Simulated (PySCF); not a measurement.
Excitations are Tamm–Dancoff values on a coarser integration grid. The basis has no diffuse functions, so Rydberg states are missing or too high.

Z-matrix (Å, degrees):
```
C
H 1 1.1060
H 1 1.1060 2 104.01
C 1 1.4992 2 109.62 3 117.15
N 4 1.2807 1 125.51 2 123.21
H 4 1.1010 5 117.38 1 180.00
C 5 1.4023 4 117.90 6 -180.00
C 7 1.3546 5 125.54 4 0.00
H 8 1.0920 7 121.75 5 180.00
H 7 1.0948 8 120.35 9 0.00
C 8 1.4692 9 117.54 7 -180.00
O 11 1.2160 8 123.63 9 -0.01
```
Charge 0, multiplicity 1.

Q: Estimate the S1–T1 gap (TDA), HOMO and dipole moment that TPSSh-D3(BJ)/def2-TZVP // B3LYP-D3(BJ)/def2-SVP (PySCF) returns for this input.

A: 
The S1–T1 gap (TDA) is 0.34 eV, the HOMO comes out as -6.54 eV and the dipole moment is 1.89 D.
